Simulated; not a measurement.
Predict a relaxed structure of mer-MoBr3(NCMe)3 (C₆H₉Br₃MoN₃), charge 0, quartet, at PBE-D4/def2-SVP.


Cartesian coordinates in Å:
```
Br -0.911 -1.645 1.842
Br 0.754 2.455 -0.696
Br -0.412 1.913 2.791
C 0.289 -1.322 -1.951
C 0.456 -2.143 -3.134
C -3.166 1.264 -0.050
C -4.537 1.661 -0.292
C 2.916 -0.078 1.779
C 4.233 -0.275 2.348
Mo -0.101 0.508 0.723
N 0.153 -0.661 -0.991
N -2.058 0.962 0.178
N 1.842 0.101 1.349
H 0.119 -3.182 -2.939
H 1.522 -2.167 -3.439
H -0.137 -1.730 -3.976
H -4.897 2.289 0.548
H -5.193 0.771 -0.373
H -4.613 2.249 -1.230
H 4.296 0.243 3.327
H 5.014 0.140 1.679
H 4.431 -1.354 2.507
```
The metal has 6 neighbours: Br 2.56 Å, Br 2.56 Å, Br 2.52 Å, N 2.09 Å, N 2.08 Å, N 2.08 Å. This is one stationary point.

In the def2 sets Mo takes a core potential; there is no spin–orbit coupling.

Cost: the PBE-D4/def2-SVP relaxation behind this (22 atoms in its input) needed 16 s of wall time on one NVIDIA H100 GPU, with 2 threads of AMD EPYC 7R13. The host and GPU were shared, and the program was a development build.
